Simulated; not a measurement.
The numbers below are computed, except where a source is named.
Sb8+, 43 electrons, occupied as [Kr] 4d6 4f1 (not the ground configuration). Level of theory: Dirac Kohn-Sham, Wu-Cohen GGA, spin-unpolarised, spherical densities, finite nucleus; open shells fill j = l - 1/2 first; Fermi nuclear charge, rms radius 4.6802 fm (a radial shooting solver on a logarithmic mesh with Libxc functionals).

Normalised radial functions P(r) = r R(r) (large component), r in bohr:

```
   r/bohr * 3d5/2, o 4p3/2, + 4d3/2 (the largest magnitude, 1.83, reaches the edge; | marks zero, & curves that meet)
 0.001124                             &
 0.001463                             &
 0.001905                             &
 0.002481                             &
 0.003256                             &
  0.00424                             &
 0.005521                             &
  0.00719                             &
 0.009437                             &o
  0.01229                             &o
    0.016                             & o
  0.02083                             &  o
  0.02713                             +*  o
  0.03561                             |+*  o
  0.04637                             |+ *  o
  0.06038                             | +  * o
  0.07862                             |   + o *
   0.1032                             |   o +      *
   0.1344                            o|       +          *
    0.175                      o      |        +              *
   0.2278                   o         |        +                 *
   0.2991                    o        |    +                    *
   0.3894                            &|                   *
   0.5071                    +        |         o  *
   0.6603             +               |     *           o
   0.8667            +                | *               o
    1.128                +            *           o
    1.469                     +       *    o
    1.913                          +  * o
    2.511                            +&
     3.27                             &
    4.258                             &
```

3d5/2: eigenvalue -648.82 eV, 0 radial nodes, <r> = 0.306 bohr, 90 % of the charge inside 0.481 bohr. 4p3/2: eigenvalue -225.61 eV, 2 radial nodes at r = 0.128, 0.397 bohr, <r> = 0.828 bohr, 90 % of the charge inside 1.20 bohr. 4d3/2: eigenvalue -157.27 eV, 1 radial node at r = 0.371 bohr, <r> = 0.917 bohr, 90 % of the charge inside 1.37 bohr.

Time and hardware: the run behind this took 0.17 s (wall time) on one thread (processor not recorded).
